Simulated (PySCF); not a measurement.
C2H10O2Si2. Atoms are numbered in the order given.

```xyz
16

O     -3.3846    -0.4254    -0.0826
Si    -1.7973    -0.3365     0.4272
C     -0.7583     0.7139    -0.7407
C      0.6430     1.0769    -0.2313
Si     1.8356    -0.3646    -0.0048
O      3.3847     0.1765     0.3029
H     -3.5661    -0.9895    -0.8389
H     -1.8344     0.2952     1.7764
H     -1.2019    -1.7089     0.5344
H     -1.3468     1.6267    -0.9427
H     -0.6916     0.1839    -1.7086
H      1.1304     1.7828    -0.9292
H      0.5828     1.6146     0.7318
H      1.4735    -1.1954     1.1764
H      1.7893    -1.2136    -1.2422
H      3.8194     0.6661    -0.4006
```
Charge 0, spin multiplicity 1.

Geometry: PBE0-D3(BJ)/def2-SVP. The structure was generated by enumeration, and PubChem lists no compound with its InChIKey, so it may never have been made. One conformer was computed; it need not be the lowest.

These are r2SCAN/def2-TZVP in PySCF values and carry that method's errors.

ESP charges are fitted to the potential on shells at 1.4 to 2.0 van der Waals radii. Atomic charges (e):

| atom | meta-Löwdin | Löwdin | Mulliken | ESP fit |
|---|---|---|---|---|
| O1 | -0.75 | -0.14 | -0.56 | -0.66 |
| Si2 | 0.88 | 0.18 | 0.44 | 0.55 |
| C3 | -0.46 | -0.42 | -0.32 | -0.29 |
| C4 | -0.46 | -0.41 | -0.32 | -0.26 |
| Si5 | 0.88 | 0.18 | 0.44 | 0.55 |
| O6 | -0.75 | -0.14 | -0.55 | -0.66 |
| H7 | 0.35 | 0.17 | 0.32 | 0.42 |
| H8 | -0.12 | -0.04 | -0.04 | -0.08 |
| H9 | -0.13 | -0.05 | -0.06 | -0.15 |
| H10 | 0.12 | 0.14 | 0.12 | 0.11 |
| H11 | 0.11 | 0.14 | 0.10 | 0.08 |
| H12 | 0.12 | 0.14 | 0.10 | 0.08 |
| H13 | 0.12 | 0.15 | 0.12 | 0.09 |
| H14 | -0.11 | -0.04 | -0.04 | -0.09 |
| H15 | -0.14 | -0.05 | -0.07 | -0.14 |
| H16 | 0.35 | 0.17 | 0.32 | 0.42 |

Give the Mayer and Wiberg (Löwdin basis) orders of the bonds. (An estimate is asked for; the answer gives what the named calculation found.)


| bond | Mayer | Wiberg |
|---|---|---|
| O1–Si2 | 1.14 | 1.66 |
| Si2–C3 | 0.97 | 1.14 |
| C3–C4 | 0.92 | 1.28 |
| C4–Si5 | 0.97 | 1.14 |
| Si5–O6 | 1.15 | 1.66 |
| O1–H7 | 0.88 | 1.03 |
| Si2–H8 | 0.95 | 0.92 |
| Si2–H9 | 0.93 | 0.92 |
| C3–H10 | 0.93 | 0.84 |
| C3–H11 | 0.94 | 0.84 |
| C4–H12 | 0.93 | 0.84 |
| C4–H13 | 0.95 | 0.84 |
| Si5–H14 | 0.94 | 0.92 |
| Si5–H15 | 0.93 | 0.92 |
| O6–H16 | 0.88 | 1.03 |
